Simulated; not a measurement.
# Four-centre ligand exchange

Start structure (TiH2ClF3, singlet), relaxed at PBE0-D4/def2-TZVP:

```json
{"atom": "Ti1", "x (Å)": "-0.6082", "y (Å)": "0.1594", "z (Å)": "-0.7207"}
{"atom": "Cl2", "x (Å)": "0.5149", "y (Å)": "-1.5933", "z (Å)": "-1.3527"}
{"atom": "F3", "x (Å)": "-1.7686", "y (Å)": "0.5655", "z (Å)": "-1.9461"}
{"atom": "F4", "x (Å)": "-1.4543", "y (Å)": "-0.1754", "z (Å)": "0.7588"}
{"atom": "F5", "x (Å)": "0.4640", "y (Å)": "1.5076", "z (Å)": "-0.4995"}
{"atom": "H6", "x (Å)": "1.6863", "y (Å)": "-0.0245", "z (Å)": "1.7103"}
{"atom": "H7", "x (Å)": "1.1661", "y (Å)": "-0.4394", "z (Å)": "2.0498"}
```

The step: TiClF₃ ([F][Ti]([F])([F])[Cl]) + H₂ → TiHF₃ ([F][TiH]([F])[F]) + HCl; bonds formed: Ti1–H7, Cl2–H6; bonds broken: Ti1–Cl2, H6–H7. Computed with an electronic-structure code (basis: def2-TZVPP and def2-QZVPP); correlated methods freeze the cores. Extrapolation: Hartree–Fock as exp(−7.88 √X), correlation as X^−2.97. Energies below are by CCSD(T) at an estimated basis limit (MP2 extrapolated from triple and quadruple zeta, plus CCSD(T) − MP2 in triple zeta).

Question: What are the electronic barrier and the energy of the step, from the start structure to the end structure? (To be estimated.)

Answer: By the calculation: Barrier 174.3 kJ/mol; step energy 148.6 kJ/mol (uphill); reverse barrier, their difference, 25.6 kJ/mol. Barrier and step energy count from the start structure, the reverse barrier from the end structure.

The saddle point: One imaginary mode of 184i cm⁻¹.
| pair | start (Å) | saddle (Å) | end (Å) |
| --- | --- | --- | --- |
| Ti1–H7 | 3.34 | 1.75 | 1.67 |
| Cl2–H6 | 3.64 | 1.38 | 1.28 |
| Ti1–Cl2 | 2.18 | 2.71 | 3.19 |
| H6–H7 | 0.75 | 1.28 | 3.53 |

Zero-point energy (harmonic, PBE0-D4): ZPE is 53.1 kJ/mol at the start and 57.1 kJ/mol at the saddle, so the barrier goes from 174.3 to 178.2 kJ/mol.

No T1 diagnostic of these runs exceeds 0.024.

Labels in which every atom is bracketed show which atoms are joined, not bond orders.

For scale, one of the runs: CCSD(T)/def2-TZVPP, 227 basis functions, launched by `dft run in.yaml --threads 8 --pin off --events-out ev --progress --plain --max-ram 19148MiB`. The run took 96 s on 8 CPU threads of a Oxide Virtual Turin-like (shared host), with 4.3 GiB of host memory at its peak.
